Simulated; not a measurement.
Reaction (ligand exchange at a B–C bond): `BC(=C)C` + `N=CO` → `BN=CO` + `C=CC`

Program: an electronic-structure code. Geometries: PBE0-D4/def2-TZVP. ΔE: electronic, gas phase. CBS: MP2 limit from def2 TZ/QZ plus the TZ coupled-cluster correction, frozen cores. This one scheme is used for every species. DFT in def2-TZVPP. HSE06 is defined as in plane-wave codes. One conformer a species, not always the lowest.

| level | ΔE (kcal/mol) |
| --- | --- |
| LDA (SPW92) | -26.0 |
| PBE0-D4 | -22.0 |
| HSE06-D4 | -22.0 |
| PBE0 | -22.3 |
| r2SCAN0 | -21.9 |
| BHLYP | -21.7 |
| MP2/def2-TZVPP | -19.9 |
| CCSD/CBS(def2) | -19.7 |

Question: What does CCSD(T)/CBS give? (Estimate.)

Answer: The calculation gave: -19.8 kcal/mol. The listed levels differ from it by -6.2, -2.2, -2.2, -2.5, -2.1, -1.9, -0.1, 0.1 kcal/mol.

Question: What do rigid-rotor, harmonic-oscillator terms from PBE0-D4/def2-TZVP frequencies (298.15 K, 1 bar) make of the CCSD(T)/CBS value? (Estimate.)

Answer: Computed: ΔZPE = +0.1 kcal/mol, ΔH = -19.7 kcal/mol, ΔS = 1 J/(mol·K), ΔG = -19.8 kcal/mol.

Largest T1 diagnostic among the species: 0.015.

In def2-TZVPP, CCSD(T) changes the Hartree–Fock value by −1.1 kcal/mol (the triples alone add −0.1 kcal/mol) and MP2 changes it by −1.2 kcal/mol. From r2SCAN to r2SCAN0 (25 % exact exchange), in def2-TZVPP and without D4, ΔE moves by +0.9 kcal/mol.

CCSD(T)/CBS has its own doubt, a few kJ/mol and more with outer-core shells, so smaller differences from it don't rank the levels.

Wall-clock times of runs on species here (6 to 11 atoms): PBE0-D4/def2-TZVPP single point (4 runs), 0.85 to 3.5 s each; PBE0-D4/def2-TZVP relaxation (4 runs), 8 to 36 s each; CCSD(T)/def2-TZVPP single point (4 runs), 8 to 73 s each; PBE0-D4/def2-TZVP vibrational analysis (4 runs), 23 s to 2 min each. They ran on 2 threads of Arm Neoverse N1 or Arm Neoverse V2 (where recorded). Some hosts were shared with other jobs. The program was a development build.
